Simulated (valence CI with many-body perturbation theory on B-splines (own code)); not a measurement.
# E1 transitions of Lv³³⁺

Calculated by relativistic CI+MBPT: five valence electrons over a frozen Dirac-Fock core [Xe] 4f14 5d10, radial functions for each j: 7 s, 7 p, 7 d, 7 f, 4 g, 2 h, with the one-electron correlation potential Σ1, the two-electron term Σ2, the three-electron term Σ3, Breit, model QED; selected CI, second order for the rest (own B-spline code, finite nucleus).

No measured spectrum was set against this ion. As an estimate, large intervals hold to a few tenths of a per cent, small ones and those within an open d or f shell to about a per cent. Among the levels kept, up to 1000 cm⁻¹ of a level comes from second order outside the variational space, and about a tenth of that is noise between levels of different J, which matters for small intervals. The start configuration was taken from a lighter ion of the sequence.

Lines 1 to 50 of 546 in falling wavelength, among levels below 319170 cm⁻¹, chosen from the strongest by gf and those to the six lowest levels. Wavelengths and rates use the calculated energies. Electric multipoles are in the length gauge, E1 and E2 with the static RPA response of the core. Weak lines are less certain than strong ones. Lines between different terms over intervals too small for the method are left out, as are lines whose strength nearly cancels. Where a level lies close to another of its J and parity, the split of strength between their lines is uncertain. The highest levels of a list are the least certain.

Levels are named by their leading jj configuration (3d3/2^4 stands for four electrons in 3d with j = 3/2), which in mixed levels can hold well under half, so a name can repeat and another be missing. Letters in brackets count levels of one name in rising energy.

| λ vac (Å) | Upper | Lower | A (s⁻¹) | S (a.u.) with core polarisation | S without |
| --- | --- | --- | --- | --- | --- |
| 9078 | (5f5/2^3 5f7/2 6s) J=9/2 [f] | (5f5/2^3 5f7/2^2) J=11/2 [g] | 9.25e+01 | 3.41e-04 | 5.02e-04 |
| 5381 | (5f5/2^2 5f7/2^2 6s) J=11/2 [f] | (5f5/2^2 5f7/2^3) J=11/2 [f] | 2.71e+02 | 2.50e-04 | 3.78e-04 |
| 3891 | (5f5/2^4 5f7/2) J=9/2 [b] | (5f5/2^4 6s) J=7/2 | 7.53e+01 | 2.19e-05 | 3.29e-05 |
| 3778 | (5f5/2^2 5f7/2^2 6s) J=13/2 [b] | (5f5/2^3 5f7/2^2) J=15/2 [d] | 8.58e+02 | 3.20e-04 | 4.71e-04 |
| 3384 | (5f5/2^2 5f7/2^2 6s) J=11/2 [b] | (5f5/2^2 5f7/2^3) J=11/2 [a] | 5.58e+02 | 1.28e-04 | 1.92e-04 |
| 3357 | (5f5/2^2 5f7/2^2 6s) J=5/2 [d] | (5f5/2^3 6s^2) J=5/2 | 1.23e+03 | 1.38e-04 | 2.05e-04 |
| 3331 | (5f5/2^2 5f7/2^2 6s) J=17/2 [a] | (5f5/2^3 5f7/2^2) J=17/2 [c] | 6.54e+02 | 2.15e-04 | 3.19e-04 |
| 3108 | (5f5/2^2 5f7/2^2 6s) J=7/2 [b] | (5f5/2^3 5f7/2^2) J=7/2 [g] | 9.92e+02 | 1.18e-04 | 1.74e-04 |
| 2952 | (5f5/2^2 5f7/2^2 6s) J=11/2 [f] | (5f5/2^2 5f7/2^3) J=9/2 [c] | 8.41e+02 | 1.28e-04 | 1.88e-04 |
| 2887 | (5f5/2^3 5f7/2^2) J=17/2 [c] | (5f5/2^3 5f7/2 6s) J=15/2 [b] | 7.10e+02 | 1.52e-04 | 2.20e-04 |
| 2809 | (5f5/2^2 5f7/2^2 6s) J=9/2 [f] | (5f5/2^2 5f7/2^3) J=7/2 [b] | 1.54e+03 | 1.69e-04 | 2.49e-04 |
| 2682 | (5f5/2^2 5f7/2^2 6s) J=15/2 [d] | (5f5/2^2 5f7/2^3) J=15/2 [b] | 1.00e+03 | 1.53e-04 | 2.30e-04 |
| 2641 | (5f5/2^2 5f7/2^2 6s) J=13/2 [c] | (5f5/2^3 5f7/2^2) J=11/2 [g] | 1.31e+03 | 1.67e-04 | 2.41e-04 |
| 2543 | (5f5/2^4 6s) J=3/2 | (5f5/2^4 5f7/2) J=3/2 [a] | 1.18e+03 | 3.84e-05 | 5.55e-05 |
| 2441 | (5f5/2^3 5f7/2 6s) J=13/2 [b] | (5f5/2^3 5f7/2^2) J=15/2 [a] | 1.02e+03 | 1.03e-04 | 1.52e-04 |
| 2370 | (5f5/2^2 5f7/2^2 6s) J=13/2 [e] | (5f5/2^2 5f7/2^3) J=15/2 [b] | 1.76e+03 | 1.62e-04 | 2.40e-04 |
| 2334 | (5f5/2^4 6s) J=3/2 | (5f5/2^4 5f7/2) J=5/2 [a] | 1.93e+02 | 4.85e-06 | 6.86e-06 |
| 2292 | (5f5/2^2 5f7/2^2 6s) J=15/2 [b] | (5f5/2^3 5f7/2^2) J=17/2 [c] | 8.89e+03 | 8.45e-04 | 1.24e-03 |
| 2231 | (5f5/2^4 6s) J=5/2 | (5f5/2^4 5f7/2) J=3/2 [a] | 1.79e+02 | 5.90e-06 | 8.47e-06 |
| 2224 | (5f5/2^2 5f7/2^2 6s) J=15/2 [c] | (5f5/2^3 5f7/2^2) J=15/2 [d] | 9.69e+02 | 8.41e-05 | 1.21e-04 |
| 2199 | (5f5/2^2 5f7/2^3) J=9/2 [b] | (5f5/2^3 5f7/2 6s) J=9/2 [c] | 1.71e+03 | 8.99e-05 | 1.36e-04 |
| 2188 | (5f5/2^2 5f7/2^2 6s) J=11/2 [d] | (5f5/2^3 5f7/2^2) J=13/2 [f] | 1.42e+03 | 8.82e-05 | 1.29e-04 |
| 2162 | (5f5/2^2 5f7/2^3) J=7/2 [e] | (5f5/2^3 5f7/2 6s) J=9/2 [e] | 2.75e+03 | 1.10e-04 | 1.63e-04 |
| 2116 | (5f5/2^2 5f7/2^2 6s) J=19/2 | (5f5/2^3 5f7/2^2) J=17/2 [c] | 1.17e+03 | 1.10e-04 | 1.61e-04 |
| 2113 | (5f5/2^2 5f7/2^2 6s) J=11/2 [d] | (5f5/2^3 5f7/2^2) J=11/2 [g] | 1.57e+03 | 8.79e-05 | 1.30e-04 |
| 2080 | (5f5/2^2 5f7/2^2 6s) J=7/2 [d] | (5f5/2^2 5f7/2^3) J=9/2 [a] | 8.67e+03 | 3.08e-04 | 4.50e-04 |
| 1989 | (5f5/2^2 5f7/2^2 6s) J=17/2 [b] | (5f5/2^3 5f7/2^2) J=17/2 [c] | 2.23e+03 | 1.56e-04 | 2.31e-04 |
| 1977 | (5f5/2^3 5f7/2 6s) J=11/2 [c] | (5f5/2^3 5f7/2^2) J=11/2 [a] | 1.62e+03 | 7.39e-05 | 1.10e-04 |
| 1966 | (5f5/2^3 5f7/2 6s) J=9/2 [f] | (5f5/2^3 6s^2) J=9/2 | 2.13e+03 | 8.01e-05 | 1.17e-04 |
| 1963 | (5f5/2^2 5f7/2^2 6s) J=13/2 [e] | (5f5/2^3 5f7/2^2) J=13/2 [f] | 2.69e+03 | 1.41e-04 | 2.09e-04 |
| 1902 | (5f5/2^2 5f7/2^2 6s) J=13/2 [e] | (5f5/2^3 5f7/2^2) J=11/2 [g] | 2.08e+03 | 9.87e-05 | 1.49e-04 |
| 1880 | (5f5/2^3 5f7/2 6s) J=5/2 [c] | (5f5/2^3 5f7/2^2) J=5/2 [a] | 5.27e+03 | 1.04e-04 | 1.53e-04 |
| 1865 | (5f5/2^2 5f7/2^3) J=17/2 [a] | (5f5/2^3 5f7/2 6s) J=15/2 [b] | 1.28e+03 | 7.36e-05 | 1.09e-04 |
| 1860 | (5f5/2^4 6s) J=5/2 | (5f5/2^4 5f7/2) J=7/2 [a] | 4.85e+02 | 9.25e-06 | 1.36e-05 |
| 1842 | (5f5/2^2 5f7/2^2 6s) J=7/2 [f] | (5f5/2^3 5f7/2^2) J=9/2 [h] | 6.60e+03 | 1.63e-04 | 2.43e-04 |
| 1818 | (5f5/2^2 5f7/2^2 6s) J=9/2 [e] | (5f5/2^2 5f7/2^3) J=11/2 [a] | 2.52e+03 | 7.46e-05 | 1.10e-04 |
| 1801 | (5f5/2^2 5f7/2^2 6s) J=11/2 [f] | (5f5/2^3 5f7/2^2) J=9/2 [h] | 2.79e+03 | 9.65e-05 | 1.41e-04 |
| 1789 | (5f5/2^2 5f7/2^3) J=11/2 [g] | (5f5/2^2 5f7/2^2 6s) J=13/2 [a] | 2.98e+03 | 1.01e-04 | 1.52e-04 |
| 1770 | (5f5/2^3 5f7/2 6s) J=3/2 [e] | (5f5/2^3 5f7/2^2) J=5/2 [e] | 1.01e+04 | 1.10e-04 | 1.62e-04 |
| 1770 | (5f5/2^3 5f7/2 6s) J=9/2 [f] | (5f5/2^3 5f7/2^2) J=11/2 [e] | 4.58e+03 | 1.25e-04 | 1.87e-04 |
| 1759 | (5f5/2^2 5f7/2^2 6s) J=11/2 [f] | (5f5/2^3 5f7/2^2) J=13/2 [f] | 7.53e+03 | 2.43e-04 | 3.53e-04 |
| 1750 | (5f5/2^2 5f7/2^2 6s) J=13/2 [c] | (5f5/2^3 5f7/2^2) J=11/2 [f] | 4.43e+03 | 1.64e-04 | 2.41e-04 |
| 1738 | (5f5/2^2 5f7/2 6s^2) J=11/2 | (5f5/2^3 5f7/2 6s) J=13/2 [c] | 5.12e+03 | 1.59e-04 | 2.37e-04 |
| 1733 | (5f5/2^2 5f7/2^2 6s) J=13/2 [f] | (5f5/2^3 5f7/2^2) J=13/2 [f] | 5.08e+03 | 1.83e-04 | 2.71e-04 |
| 1710 | (5f5/2^2 5f7/2^2 6s) J=11/2 [f] | (5f5/2^3 5f7/2^2) J=11/2 [g] | 3.50e+03 | 1.03e-04 | 1.51e-04 |
| 1704 | (5f5/2^2 5f7/2^2 6s) J=7/2 [e] | (5f5/2^3 5f7/2^2) J=9/2 [g] | 3.41e+03 | 6.66e-05 | 9.89e-05 |
| 1696 | (5f5/2^2 5f7/2^2 6s) J=1/2 [a] | (5f5/2^3 5f7/2^2) J=3/2 [d] | 2.28e+04 | 1.10e-04 | 1.62e-04 |
| 1678 | (5f5/2^2 5f7/2^2 6s) J=11/2 [f] | (5f5/2^2 5f7/2^3) J=9/2 [a] | 4.70e+03 | 1.32e-04 | 1.95e-04 |
| 1665 | (5f5/2^2 5f7/2^2 6s) J=17/2 [c] | (5f5/2^3 5f7/2^2) J=17/2 [c] | 2.36e+03 | 9.65e-05 | 1.40e-04 |
| 1642 | (5f5/2^2 5f7/2^2 6s) J=9/2 [f] | (5f5/2^2 5f7/2^3) J=11/2 [a] | 4.08e+03 | 8.91e-05 | 1.31e-04 |

Time and hardware: the calculation behind this took 40 min on one thread of Arm Neoverse N1. The host was shared, so the time is rough.
